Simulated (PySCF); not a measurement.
Am(92+): ionisation energy

Am(92+) [He] 2s1 [2s1/2^1, M_J = 1/2] → Am(93+) 1s2, as a difference of total energies. Calculation: PySCF 2.14, in an uncontracted even-tempered set (16 s from 98 bohr⁻², ratio 2.4; 13 p from 130 bohr⁻², ratio 2.4; 5 d from 390 bohr⁻², ratio 2.6; 4 f from 590 bohr⁻², ratio 2.6); the two-component X2C-1e Hamiltonian. Correlated levels: nothing frozen; the 20 highest virtual spinors dropped. "Screened" scales the spin-orbit matrix elements by Boettger's factors to mimic the two-electron term; Breit and QED terms are absent.

```
                    method  ionisation energy (eV)
 GHF (screened spin-orbit)                 35614.8
GMP2 (screened spin-orbit)                 35615.1
```

For this ion Breit and QED terms and the two-electron picture change, all absent here, outweigh the correlation shift from GHF to GMP2.

For comparison: 35549.4 ± 0.7 eV (theoretical estimate listed by NIST; NIST Atomic Spectra Database, ionization energies).
